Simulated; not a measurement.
Species: Ge4+. Configuration: [Ar] 3d10.

Calculated with a radial shooting solver on a logarithmic mesh with Libxc functionals: Dirac Kohn-Sham, LDA (Slater exchange, Perdew-Wang correlation), spin-unpolarised, spherical densities, point nucleus.

Energy parts (eV):
part                       energy
total                  -56929.817
kinetic                 58116.461
electron-nucleus      -136089.643
Hartree                 23094.501
exchange-correlation    -2051.136

Orbitals (lengths in bohr, moments of r in powers of bohr; <r^-3> diverges for s and p1/2; r(max) is where P^2 peaks):
orbital  occ.  eigenvalue (eV)   <r^-3>   <1/r>   r(max)       <r^4>
1s1/2       2        -10988.28        -   32.34  0.03077  0.00002286
2s1/2       2        -1418.227        -   7.138   0.1764    0.004718
2p1/2       2        -1268.402        -   7.107   0.1391    0.003304
2p3/2       4        -1236.581    957.7   6.913   0.1421    0.003527
3s1/2       2        -216.9689        -   2.291   0.5431      0.3269
3p1/2       2        -167.4907        -   2.168   0.5375      0.3995
3p3/2       4        -163.1924    130.4   2.121   0.5460      0.4263
3d3/2       4         -78.7384    14.82   1.814   0.4992      0.9322
3d5/2       6         -78.1377    14.41   1.802   0.5021      0.9552
4s1/2       0         -52.3275        -  0.7601    1.563       17.67
4p1/2       0         -41.1538        -  0.6703    1.741       28.99
4p3/2       0         -40.6614    15.09  0.6620    1.763       30.26
4d3/2       0         -24.9256    1.450  0.4979    2.364       102.6
4d5/2       0         -24.8669    1.423  0.4969    2.371       103.7
4f5/2       0         -14.7572  0.04253  0.2923    3.431       468.4
4f7/2       0         -14.7566  0.04251  0.2923    3.431       468.5

The highest occupied level is 3d5/2 at -78.138 eV. The density falls to 0.001 e/bohr^3 at r = 2.35 bohr.

Timing: the run behind this needed 0.15 s of wall time on one thread (processor not recorded).
